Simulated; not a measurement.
Harmonic frequencies (cm⁻¹) at PBE0-D4/def2-TZVP from the program: 122, 132, 136, 159, 174, 189, 421, 530, 552, 574, 636, 709, 1184, 1398, 1405, 3022, 3117, 3133.

(1) Which molecule is it?
A. `[NH]=[Nb]([NH2])([F])[Cl]`
B. `[CH3][Nb]([F])(=[S])[Cl]`
C. `[CH3][Nb]([OH])([F])=[S]`
D. `[CH3][Nb](=[NH])([F])[Cl]`

## Answers

(1) B.

Wall-clock times of runs on species here: PBE0-D4/def2-TZVP vibrational analysis (4 runs), 58 s to 3.8 min each. They ran on 4 threads of Arm Neoverse V1 (where recorded). Some shared hosts; development build.
